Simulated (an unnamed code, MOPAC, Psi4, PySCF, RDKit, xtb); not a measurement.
Pair of molecules: NH3 (SMILES N) (first 4 atoms) with CHF3 (SMILES FC(F)F); geometry from B3LYP-D3(BJ)/def2-TZVP, rigid monomers moved along the line of their centres of mass till N1···H9 is 2.60 Å.
(charge 0, multiplicity 1):
```xyz
9

N     -0.07332    -0.09998     0.02945
H      0.71955    -0.60630    -0.34933
H     -0.91135    -0.58100    -0.27843
H     -0.07790     0.81735    -0.40295
F      1.29899     0.49963     4.12919
C      0.07591     0.12229     3.71328
F     -0.81378     1.01910     4.17750
F     -0.20374    -1.06756     4.27665
H      0.03517     0.05856     2.62385
```

```tsv
level	interaction energy (kcal/mol)	minus MP2/CBS(aug-cc-pVDZ, aug-cc-pVTZ) + ΔCCSD(T)/aug-cc-pVDZ	cost
MMFF94	-2.94	1.08	-
UFF	-0.06	3.96	-
GFN-FF	-3.25	0.76	-
AM1	-2.42	1.59	-
PM3	-1.98	2.04	-
PM6	-3.49	0.52	-
PM7	-4.38	-0.36	-
GFN2-xTB	-3.92	0.09	-
HF/STO-3G (no counterpoise)	-2.54	1.47	-
HF/3-21G (no counterpoise)	-7.84	-3.83	-
HF/6-31G*	-4.21	-0.19	-
HF/6-31G* (no counterpoise)	-4.65	-0.64	-
HF/aug-cc-pVDZ	-3.58	0.43	-
PBE/def2-TZVPPD	-3.70	0.31	×1
PBE-D3(BJ)/def2-TZVPPD	-4.12	-0.10	×1
PBE-D4/def2-TZVPPD	-4.14	-0.13	×1
BP86/6-31G* (no counterpoise)	-4.23	-0.22	-
r2SCAN-D3(BJ)/def2-TZVPPD	-3.70	0.32	×2
B3LYP/3-21G (no counterpoise)	-8.12	-4.10	-
B3LYP/6-31G*	-3.95	0.07	-
B3LYP/6-31G* (no counterpoise)	-4.71	-0.70	-
B3LYP/6-311+G** (no counterpoise)	-4.48	-0.47	-
B3LYP/def2-TZVPPD	-3.48	0.53	×1
B3LYP-D3(BJ)/def2-TZVPPD	-4.08	-0.07	×1
PBE0/def2-TZVPPD	-3.83	0.19	×1
PBE0-D4/def2-TZVPPD	-4.24	-0.23	×1
M06-2X/6-31G* (no counterpoise)	-5.03	-1.02	-
wB97X-V/def2-TZVPPD	-4.08	-0.07	×3
wB97M-V/def2-TZVPPD	-4.00	0.01	×4
MP2/6-31G*	-4.15	-0.13	-
MP2/6-31G* (no counterpoise)	-5.15	-1.14	-
MP2/aug-cc-pVDZ	-3.77	0.24	-
MP2/aug-cc-pVTZ	-3.90	0.11	×1
MP2/CBS(aug-cc-pVDZ, aug-cc-pVTZ)	-3.98	0.03	-
SCS-MP2/aug-cc-pVDZ	-3.57	0.44	-
SCS-MP2/aug-cc-pVTZ	-3.69	0.32	-
CCSD/aug-cc-pVDZ	-3.75	0.27	-
CCSD(T)/aug-cc-pVDZ	-3.80	0.21	×20
MP2/CBS(aug-cc-pVDZ, aug-cc-pVTZ) + ΔCCSD(T)/aug-cc-pVDZ	-4.01	0.00	×20
SAPT0/jun-cc-pV(D+d)Z	-4.62	-0.60	-
```

 The comparison column counts from a level with limits of its own.

The rows run from -8.12 (B3LYP/3-21G (no counterpoise)) to -0.06 kcal/mol (UFF). In aug-cc-pVDZ the value moves HF -3.58, MP2 -3.77, CCSD -3.75, CCSD(T) -3.80, a shift of -0.23 from HF to CCSD(T). From aug-cc-pVDZ to aug-cc-pVTZ MP2 changes by -0.13. The dispersion term adds -0.42 in PBE-D3(BJ), -0.44 in PBE-D4, -0.60 in B3LYP-D3(BJ). The 5 functionals in def2-TZVPPD without D3 or D4 span 0.60, from wB97X-V to B3LYP.

Monomers are frozen at their geometry in the pair; levels with a basis set take the counterpoise correction. Rows marked so take none. RDKit's UFF carries no charges.

Correlated levels freeze the cores. CBS: X⁻³ extrapolation of the correlation energy, Hartree–Fock from the larger set. Rows in 3-21G, 6-311+G**, 6-31G*, STO-3G carry no dispersion term and start afresh at each structure (6-31G* with six Cartesian d functions). MP2/6-31G* freezes PySCF's default core. The state that AM1, PM3, PM6, PM7 reach isn't checked; PM7 holds dispersion and hydrogen-bond terms.

Codes used: the unnamed code with Gaussian orbitals; MOPAC for AM1, PM3, PM6, PM7 (differences of heats of formation); Psi4 for SAPT; PySCF for 3-21G rows, 6-311+G** rows, 6-31G* rows, STO-3G rows, the dispersion terms; RDKit for the force fields; xtb for the GFN methods.

Costs are rough ratios of core time to PBE/def2-TZVPPD (about 9 s over the structures, on one shared machine); a dash marks a level with no comparable run of its own.
